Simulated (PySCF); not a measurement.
Match the calculated data to a structure.

All candidates are C3H8GeSi.

| technique | computed result |
| --- | --- |
| Triplet | lowest triplet excitation (Tamm–Dancoff): 5.07 eV [TDA wB97X-D/def2-SVPD] |
| UV, strongest line | among the 10 lowest singlet transitions: S7 at 7.68 eV (161 nm, f = 0.346) [TDDFT wB97X-D/def2-SVPD] |
| 13C NMR | chemical shifts (computed TMS as zero) by class: 101.0 (1 C), 90.4 (1 C), -1.5 (1 C) ppm [GIAO PBE/pcSseg-2] |
| 1H NMR | chemical shifts (computed TMS as zero) by class: 4.65 (1 H), 3.71 (3 H), 2.03 (1 H), 0.50 (3 H) ppm [GIAO PBE/pcSseg-2] |
| Dipole | 0.68 D [wB97X-D/def2-SVPD] |
| Rotational structure | rotational constants A, B, C: 3.029, 1.906, 1.342 GHz [PBE0-D3(BJ)/def2-SVP] |
| NMR, other nuclei | isotropic shieldings of nuclei other than C and H, by class: 427 (1 Si), 1470 (1 Ge) ppm [GIAO PBE/pcSseg-2] |
| UV, first state | lowest singlet excitation: 6.09 eV (204 nm, f = 0.002) [TDDFT wB97X-D/def2-SVPD] |
| Valence photoelectron | vertical ionisation energy: 9.56 eV [ΔSCF wB97X-D/def2-SVPD] |

Gas-phase values; electronic properties from PySCF, density fitting. Levels stand in brackets. Isolated species at its PBE0-D3(BJ)/def2-SVP geometry, gas phase. Relativistic effects, spin–orbit coupling among them, are left out although an element past zinc is present. NMR values are class means; diastereotopic atoms form classes of their own.

Question: Which candidate is it?
A. `C#C[C@@H]([SiH3])[GeH3]`
B. `C#[C][Ge@H]([CH3])[SiH3]`
C. `CC#[C][GeH2][SiH3]`
D. `CC#C[SiH2][GeH3]`

Answer: B. It is `C#[C][Ge@H]([CH3])[SiH3]`. Numbering: `[CH:1]#[C:2][Ge@H:3]([CH3:4])[SiH3:5]`. 3 carbons fall into 3 classes; from least to most shielded: terminal alkyne carbon [C1] (101.0 ppm), alkyne carbon [C2] (90.4 ppm), sp3 carbon bound to germanium [C4] (-1.5 ppm). Hydrogen classes from least to most shielded: 1 H on a germanium bonded to 2 C, Si and H, Ge3 (4.65 ppm), 3 H on an SiH3 silicon, Si5 (3.71 ppm), 1 H on a terminal alkyne carbon, C1 (2.03 ppm), 3 H on an sp3 carbon bound to germanium, C4 (0.50 ppm, a mean of values up to 0.5 ppm apart in this geometry). The other shieldings belong to: 427 ppm, SiH3 silicon [Si5]; 1470 ppm, germanium bonded to 2 C, Si and H [Ge3]. The first electron is taken from the HOMO, whose largest Löwdin shares are 0.21 on the alkyne carbon, 0.21 on the terminal alkyne carbon, 0.19 on the SiH3 silicon and 0.17 on the germanium bonded to 2 C, Si and H. The optimised geometry has point group C1 and is an asymmetric top. NMR values of atoms bound to Ge lack the spin–orbit term that these neighbours bring.

The others, at the same levels:
- `CC#C[SiH2][GeH3]` fails: its computed 13C shifts are 118.0 (1 C), 77.7 (1 C), 6.1 (1 C) ppm, 1H shifts are 4.57 (2 H), 3.60 (3 H), 2.01 (3 H) ppm and lowest singlet excitation is 5.81 eV (213 nm, f = 0.001) (against 6.09 eV).
- `CC#[C][GeH2][SiH3]` fails: its computed 13C shifts are 114.0 (1 C), 78.7 (1 C), 5.8 (1 C) ppm, 1H shifts are 4.44 (2 H), 3.75 (3 H), 1.95 (3 H) ppm and vertical ionisation energy is 9.30 eV (against 9.56 eV).
- `C#C[C@@H]([SiH3])[GeH3]` fails: its computed 13C shifts are 87.4 (1 C), 71.0 (1 C), -1.5 (1 C) ppm, 1H shifts are 4.22 (3 H), 4.22 (3 H), 1.79 (1 H), 1.63 (1 H) ppm and rotational constant A is 2.796 GHz (against 3.029 GHz).

Wall times with 13 atoms in the input: PBE0-D3(BJ)/def2-SVP geometry optimisation (2 runs), 41 to 59 s each; PBE/pcSseg-2 NMR shielding (4 runs), 62 to 68 s each; TDDFT wB97X-D/def2-SVPD (3 runs), 70 to 96 s each. They ran on one thread of Arm Neoverse V1 or Arm Neoverse V2. Each time covers all that its run computed. The hosts were shared with other jobs, which can slow a run.
